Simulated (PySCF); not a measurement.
**Indirect couplings**

Geometry (Å), atoms numbered from 1 in this order:
```xyz
18

C     1.8076   -1.0986    0.1261
C     1.0286    0.0906    0.6655
C    -0.1049    0.5542   -0.2541
C    -0.8212    1.7807    0.3180
B    -1.1596   -0.6052   -0.4954
O    -1.5877   -1.0080   -1.7308
O    -1.6995   -1.2265    0.5873
H     2.2505   -0.8771   -0.8591
H     1.1596   -1.9826    0.0087
H     2.6290   -1.3847    0.8006
H     0.6009   -0.1658    1.6499
H     1.7182    0.9356    0.8430
H     0.3439    0.8383   -1.2267
H    -0.1132    2.6012    0.5235
H    -1.5872    2.1714   -0.3713
H    -1.3254    1.5320    1.2652
H    -1.1530   -0.5301   -2.4421
H    -2.3394   -1.8981    0.3263
```

Couplings: B3LYP/pcJ-1 (spin–dipole term only in couplings to heteroatoms) in PySCF 2.14.0 with density-fitted response routines, geometry PBE0-D3(BJ)/def2-SVP; gas phase, one conformer, non-relativistic. Couplings are averaged over pairs made equivalent by symmetry, fast rotation or ring inversion, so a value needn't be that of the named pair in this geometry, while other rotamers aren't included; one pair stands for each set, and the list holds a selection of those of at least 1.5 Hz over up to four bonds, among pairs with at least one C or B or H atom (others weren't computed).

Isotopes: ¹³C, ¹H, ¹⁷O, ¹¹B. Couplings to quadrupolar nuclei such as 17O and 33S are rarely resolved in practice.

```csv
pair,bonds,J (Hz)
"C1, C2",1,?
"C1, H8",1,131.0
"C2, C3",1,32.7
"C2, H11",1,133.3
"C2, H12",1,131.1
"C3, C4",1,32.0
"C3, B5",1,70.2
"C3, H13",1,120.7
"C4, H14",1,?
"B5, O6",1,?
"O6, H17",1,-82.1
"C2, B5",2,?
"C2, H8",2,-3.4
"C2, H13",2,-4.0
"C3, H14",2,?
"C4, B5",2,-2.2
"C4, H13",2,-4.3
"B5, H13",2,?
"B5, H17",2,-3.9
"H11, H12",2,-14.4
"C1, C4",3,6.5
"C2, H14",3,?
"C3, H8",3,6.1
"B5, H12",3,8.4
"H11, H13",3,13.6
"H12, H13",3,?
```

Estimate the withheld couplings, with signs.

Results:


- ¹J(C1,C2) = 37.2 Hz (bond length 1.520 Å)
- ¹J(C4,H14) = 132.9 Hz (bond length 1.103 Å, sp3 carbon)
- ¹J(B5,O6) = -6.4 Hz (bond length 1.368 Å)
- ²J(C2,B5) = -2.1 Hz (angle at C3 111°)
- ²J(C3,H14) = -2.6 Hz (mean over equivalent pairs that range from -4.2 to -0.9 Hz in this conformer)
- ²J(B5,H13) = -6.4 Hz (angle at C3 109°)
- ³J(C2,H14) = 6.5 Hz (mean over equivalent pairs that range from 2.3 to 12.7 Hz in this conformer)
- ³J(H12,H13) = 4.4 Hz (dihedral angle 63°)

Timing: the B3LYP/pcJ-1 indirect spin-spin coupling run behind this (18 atoms in its input) took 2.5 min of wall time on one thread of Arm Neoverse N1, with a peak memory of 1.4 GiB. The host was shared with other jobs.
